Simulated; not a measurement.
Species: ZrH, charge 0, multiplicity 2. SMILES: [ZrH]
Geometry: optimised at B3LYP-D3(BJ)/def2-TZVP.

Wanted: vertical ionisation energy (to the triplet state of charge +1; each state is the SCF solution reached for its spin; the UHF <S^2> is 1.48 for the doublet in def2-TZVPPD (pure: 0.75); for the doublet the Hartree-Fock reference is unstable and T1 is 0.121), in eV. Cores are frozen in MP2, double hybrids, RPA and coupled cluster. Open shells: UHF or UKS. Spin-orbit coupling is left out. The frozen core is the preceding noble-gas configuration, with the filled d and f shells of earlier blocks. Past Kr the def2 sets carry scalar-relativistic core potentials. 

```tsv
level	program	vertical ionisation energy (eV)
SVWN5/def2-TZVPD	unnamed code	6.76
r2SCAN/def2-TZVPD	unnamed code	6.55
wB97M-V/def2-TZVPD	unnamed code	[?]
wB97X-V/def2-TZVPD	unnamed code	[?]
CCSD(T)/def2-SVPD	unnamed code	6.25
CCSD(T)/def2-TZVPPD	unnamed code	6.31
```

What belongs in the gaps?


- wB97M-V/def2-TZVPD, vertical ionisation energy (eV): 6.39
- wB97X-V/def2-TZVPD, vertical ionisation energy (eV): 6.27
